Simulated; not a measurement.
Reactions of `[OH][Al]([F])[F]`.

Computed with an electronic-structure code on PBE0-D4/def2-TZVP structures; ΔE is electronic, products minus reactants. CBS: MP2 limit from def2 TZ/QZ plus the TZ coupled-cluster correction, frozen cores. This one scheme is used for every species, atoms too. Functionals use def2-TZVPP. B3LYP here is the variant with VWN-RPA as its local correlation; programs differ in this. No spin–orbit coupling; open shells (•) take unrestricted orbitals. Spin–orbit coupling would lower the free atoms: a little for Cl. Bonds to Br are less sure, by a few kJ/mol each and by 10 to 20 or more in all where they break to atoms, as the def2 sets lack core-valence functions. Scalar relativity is left out up to krypton. Each species was taken in one conformer, which may not be the lowest.

| reaction | CCSD(T)/CBS(def2) (eV) |
| --- | --- |
| `[OH][Al]([F])[F]` + HCl → `[OH][Al]([F])[Cl]` + H–F | 0.20 |
| `[OH][Al]([F])[F]` + HBr → `[OH][Al]([F])[Br]` + H–F | ? |
| `[OH][Al]([F])[F]` + H₂O → `[OH][Al]([OH])[F]` + H–F | 0.48 |
| `[OH][Al]([F])[F]` + `[SiH3]`• → `[O][Al]([F])[F]`• + SiH₄ | 1.50 |
| `[OH][Al]([F])[F]` + CH₃NH₂ → `C[NH][Al]([F])[F]` + H₂O | 0.40 |
| `[OH][Al]([F])[F]` + H• → `[O][Al]([F])[F]`• + H₂ | 0.94 |
| `[OH][Al]([F])[F]` + Cl• → `[O][Al]([F])[F]`• + HCl | ? |
| `[OH][Al]([F])[F]` + `BC` → `C[BH][Al]([OH])[F]` + H–F | 2.07 |

Q: Fill in the missing values. (An estimate is asked.)

A: the program gave: `[OH][Al]([F])[F]` + HBr → `[OH][Al]([F])[Br]` + H–F: +0.19 eV; `[OH][Al]([F])[F]` + Cl• → `[O][Al]([F])[F]`• + HCl: +1.04 eV.

Largest T1 diagnostic: 0.015, for `[SiH3]`•.

Wall times of runs on species here (2 to 10 atoms): PBE0-D4/def2-TZVPP single point (16 runs), 0.05 to 5 s each; PBE0-D4/def2-TZVP vibrational analysis (16 runs), 0.15 s to 3.8 min each. They ran on 2 to 4 threads of AMD EPYC 7R13 or Arm Neoverse V1 (where recorded). Some hosts were shared, and the program was a development build.
